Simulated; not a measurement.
Consider the redistribution: `C[SiH2][BH][ZnH]` + `C#C[TeH]` → `C[SiH2][TeH]` + `C#C[BH][ZnH]`.

Program: an electronic-structure code. Geometries: PBE0-D4/def2-TZVP. ΔE: electronic, gas phase. CBS: MP2 limit from def2 TZ/QZ plus the TZ coupled-cluster correction, frozen cores. def2 core potentials past Kr. For Te outer-core shells are correlated without core-valence functions, which leaves a few kJ/mol of doubt a bond. Scalar relativity is left out up to krypton. One conformer a species, not always the lowest.

```tsv
species	HF/CBS(def2) energy (Eh)
`C[SiH2][BH][ZnH]`	-2133.39715
`C#C[TeH]`	-343.85220
`C[SiH2][TeH]`	-597.36309
`C#C[BH][ZnH]`	-1879.95251
```

Q: Work out ΔE.

A: ΔE = (-597.36309) + (-1879.95251) − (-2133.39715) − (-343.85220) = -0.06625 Eh = -41.6 kcal/mol. CCSD(T)/CBS gives -39.3 kcal/mol.

Largest T1 diagnostic among the species: 0.016.

In def2-TZVPP, CCSD(T) changes the Hartree–Fock value by +3.7 kcal/mol (the triples alone add +0.0 kcal/mol) and MP2 changes it by +1.5 kcal/mol.

Wall times of runs on species here: PBE0-D4/def2-TZVP vibrational analysis (3 runs), 47 s to 2.1 min each. They ran on 2 threads of Arm Neoverse V1 or Arm Neoverse V2 (where recorded). Some shared hosts; development build.
